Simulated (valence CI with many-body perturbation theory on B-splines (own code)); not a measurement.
Questions on Bk LVII

Calculated by configuration interaction combined with many-body perturbation theory (CI+MBPT): five valence electrons over a frozen Dirac-Fock core [Kr], a basis of 7 s, 7 p, 8 d, 6 f, 4 g, 1 h functions for each j, with the one-electron correlation potential Σ1 (screened to all orders), the two-electron term Σ2, the three-electron term Σ3, Breit, model QED; selected single and double excitations, second order for the rest, scaled by the run's own slope (own B-spline code, finite nucleus).

The last digits are not significant, and no measured levels were compared; by estimate large intervals hold to a few tenths of a per cent, small ones and those within an open d or f shell to about a per cent. Among the levels kept, up to 350 cm⁻¹ of a level comes from second order outside the variational space, and about a tenth of that is noise between levels of different J, which matters for small intervals. The list stops below the first excitations out of the core. Only levels of the ground parity were solved; by the run's estimate the other parity begins above the list, which can be wrong where configurations are misplaced.

Levels are named by their leading jj configuration (3d3/2^4 stands for four electrons in 3d with j = 3/2), which in mixed levels can hold well under half, so a name can repeat and another be missing.

Rates and lifetimes use the calculated energies. Strong lines usually hold to 10 to 20 %, long lifetimes can be off by a factor of two.

(1) What is the ground level?

(2) How well does LS coupling describe the low levels?

(3) What is the ionisation energy?

## Answers

(1) (4d3/2^4 4d5/2) J=5/2, composition 28 % 4d⁵ ²D + 22 % 4d⁵ ⁴P + 20 % 4d⁵ ²F, g = 1.232.

(2) Among the lowest 20 levels the leading LS term, summed over configurations, holds 49 % on average. For single configurations the figures are 49 % in LS and 99 % in jj coupling. Terms mix most in the J = 5/2 level at 0 cm⁻¹, where the leading one holds 28 %.

(3) 3471.5 eV; NIST lists 3469 ± 5 eV (theoretical).

The run behind this took 92 s of wall time on one thread of Arm Neoverse V2. The host was shared with other jobs.
